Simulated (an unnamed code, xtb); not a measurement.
Two structures of B2H3NSi

We compare X, a singlet given by its coordinates, with Y, a singlet given by its coordinates. Both are isolated molecules in the gas phase, relaxed with B3LYP-D3(BJ)/def2-SVP.

X (Å):

```xyz
7

B     0.4135   -1.1351   -1.0787
B     0.5033    0.1205   -0.0826
N     1.5867    0.5877    0.6146
Si    2.3979   -0.7902   -0.1957
H    -0.0255   -2.1942   -0.6813
H     0.4710   -0.9628   -2.2784
H     1.8052    1.3375    1.2607
```

Close contacts (Å): B1–B2 1.61, B1–Si4 2.20, B2–N3 1.37, B2–Si4 2.11, N3–Si4 1.79, B1–H5 1.21, B1–H6 1.21, N3–H7 1.01.

Y (Å):

```csv
atom,x (Å),y (Å),z (Å)
B,1.7240,0.4234,-0.8255
B,-0.0415,-1.4684,0.0989
N,0.6887,-0.4856,-0.4676
Si,1.7963,-1.3235,0.8128
H,1.7657,1.5007,-0.2828
H,2.4441,0.1486,-1.7544
H,-1.1411,-1.9230,0.0098
```

Close contacts (Å): B1–N3 1.42, B1–Si4 2.40, B2–N3 1.35, B2–Si4 1.98, N3–Si4 1.89, B1–H5 1.21, B1–H6 1.21, B2–H7 1.19.

Estimate E(Y) − E(X) at the level CCSD(T)/def2-TZVP.

Calculated at CCSD(T)/def2-TZVP: E(Y) − E(X) = −32.1 kJ/mol, so structure Y lies lower.

The same difference at several levels:

| level | geometry | E(Y) − E(X) (kJ/mol) | departure from the last row (kJ/mol) | job, with rough time for the two |
| --- | --- | --- | --- | --- |
| B3LYP-D3(BJ)/def2-SVP | B3LYP-D3(BJ)/def2-SVP | −40.8 | −8.7 | optimisation, 63 s |
| HF/def2-TZVP | B3LYP-D3(BJ)/def2-SVP | −47.8 | −15.7 | part of the CCSD(T) run |
| MP2/def2-TZVP | B3LYP-D3(BJ)/def2-SVP | −36.7 | −4.6 | part of the CCSD(T) run |
| CCSD(T)/def2-TZVP | B3LYP-D3(BJ)/def2-SVP | −32.1 |  | single point, 59 s |

None of the levels shown reverses the order. The largest departure from CCSD(T)/def2-TZVP is that of HF/def2-TZVP, 15.7 kJ/mol. Levels run at GFN2-xTB geometries aren't shown.

With harmonic frequencies from B3LYP-D3(BJ)/def2-SVP (ideal gas, rigid rotor, one conformer each, 600 K, 1 atm): the zero-point term adds −2.9 kJ/mol; ΔH is −35.2 and ΔG −36.4 kJ/mol.

The correlated steps freeze 8 core orbitals. Programs: unnamed code; the last row on 1 thread of Arm Neoverse V1 on a shared host.

Timing: 12 timed runs behind this (inputs of 7 atoms), on one thread of Arm Neoverse V1. The machines were shared with other jobs. The unnamed code was a development build.
